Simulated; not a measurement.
Results at the PBE0-D4/def2-TZVP geometry: HOMO energy (ωB97M-V/def2-TZVPP) -9.33 eV; LUMO energy (PBE/def2-TZVPP) -2.13 eV; HOMO–LUMO gap (PBE0/def2-TZVPP) 5.92 eV.

Each molecule was computed in one conformer, which needn't be the lowest.

Problem. Which molecule gave them?
A. `C[O][ZnH]`
B. `C[S][Zn][F]`
C. `C[CH2][Zn][SH]`
D. `[CH3][Zn][N]([SiH3])[SiH3]`

Solution. B. The others give `[CH3][Zn][N]([SiH3])[SiH3]`: -9.57, -1.43, 6.68; `C[O][ZnH]`: -9.71, -1.16, 6.89; `C[CH2][Zn][SH]`: -9.29, -1.19, 6.64.

Wall-clock times of runs on species here: PBE0-D4/def2-TZVP vibrational analysis (4 runs), 59 s to 7.7 min each. They ran on 2 to 4 threads of AMD EPYC 7R13 or Arm Neoverse V2 (where recorded), plus one NVIDIA H100 GPU for one of the runs. Some shared hosts and GPUs; development build.
